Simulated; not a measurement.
Isolated molecules relaxed with PBE0-D4/def2-TZVP; ΔE leaves out vibrations. CBS: MP2 limit from def2 TZ/QZ plus the TZ coupled-cluster correction, frozen cores. DFT in def2-TZVPP. Each species was taken in one conformer, which may not be the lowest.

`BCSC[SiH3]` + `C[SiH2]BS` → `BB[SiH2]C` + `[SiH3]CSCS`  (redistribution)

CCSD(T)/CBS gives +156.6 kJ/mol.

Another level gave +152.5 kJ/mol. Which?
A. PBE/def2-TZVPP
B. CCSD/def2-TZVPP
C. PBE0/def2-TZVPP
D. MP2/def2-TZVPP

C. PBE0 152.5, PBE 146.9, CCSD/def2-TZVPP 158.5, MP2/def2-TZVPP 165.4 kJ/mol.

Largest T1 diagnostic among the species: 0.014.

From PBE to PBE0 (25 % exact exchange), in def2-TZVPP and without D4, ΔE moves by +5.6 kJ/mol.

CCSD(T)/CBS has its own doubt, a few kJ/mol and more with outer-core shells, so smaller differences from it don't rank the levels.

Wall-clock times of runs on species here: CCSD(T)/def2-TZVPP single point (4 runs), 3.9 to 11 min each. They ran on 2 to 4 threads of various AMD EPYC and Arm Neoverse processors. Shared hosts; development build.
